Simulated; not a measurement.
Rn II, 85 electrons, occupied as [Hg] 6p5. All-electron calculation, Dirac Kohn-Sham, PBE, spin-unpolarised, spherical densities, point nucleus; open shells fill j = l - 1/2 first. Program: a radial shooting solver on a logarithmic mesh with Libxc functionals.

Unscreened Slater integrals over Kohn-Sham orbitals (hartree). Large and small components are both included.

integral            value
F0(6p3/2,6p3/2)   0.36926
F2(6p3/2,6p3/2)   0.20022
F0(6p3/2,6p1/2)   0.39093
G2(6p3/2,6p1/2)   0.20362
F0(6p3/2,6s1/2)   0.41387
G1(6p3/2,6s1/2)   0.24204
F0(6p3/2,5d5/2)   0.45716
F2(6p3/2,5d5/2)   0.14025
G1(6p3/2,5d5/2)  0.044955
G3(6p3/2,5d5/2)  0.040775
F0(6p1/2,6p1/2)   0.41847
F0(6p1/2,6s1/2)   0.44870
G1(6p1/2,6s1/2)   0.30151
F0(6p1/2,5d5/2)   0.50955
G3(6p1/2,5d5/2)  0.063766
F0(6s1/2,6s1/2)   0.48851
F0(6s1/2,5d5/2)   0.57737
G2(6s1/2,5d5/2)   0.11325
F0(5d5/2,5d5/2)   0.82536
F2(5d5/2,5d5/2)   0.43532
F4(5d5/2,5d5/2)   0.29357

The calculation behind this took 0.25 s (wall time) on one thread (processor not recorded).
